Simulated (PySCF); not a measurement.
HClSn (SMILES [Cl][SnH]), singlet, at a GFN2-xTB geometry (such geometries of metal compounds can be far from the true shape) (core potentials on Sn).

Here is a job for PySCF.
```python
from pyscf import gto, scf, dft, tdscf

mol = gto.M(
    atom='''
Sn   -0.29979143   -0.30707348    0.39347704
H    -1.55158507   -1.01719066   -0.84491993
Cl    0.97300921    0.96299204   -1.10758423
''',
    basis='def2-svp',
    ecp={'Sn': 'def2-svp'},
    verbose=4,
)

mf = dft.RKS(mol)
mf.xc = 'pbe'
mf.kernel()
td = mf.TDA()
td.nstates = 5
td.kernel()
td.analyze(verbose=3)
```

Task: What does this run give for the HOMO energy, nuclear repulsion energy, Mulliken (on the basis functions themselves) charges in atom order, HOMO-LUMO gap?

Result: 
```json
{
  "HOMO energy": "-5.74 eV",
  "nuclear_repulsion_energy": "93.4217 Eh",
  "Mulliken (on the basis functions themselves) charges in atom order": "Sn1 0.42, H2 -0.15, Cl3 -0.27",
  "HOMO-LUMO gap": "2.09 eV"
}
```
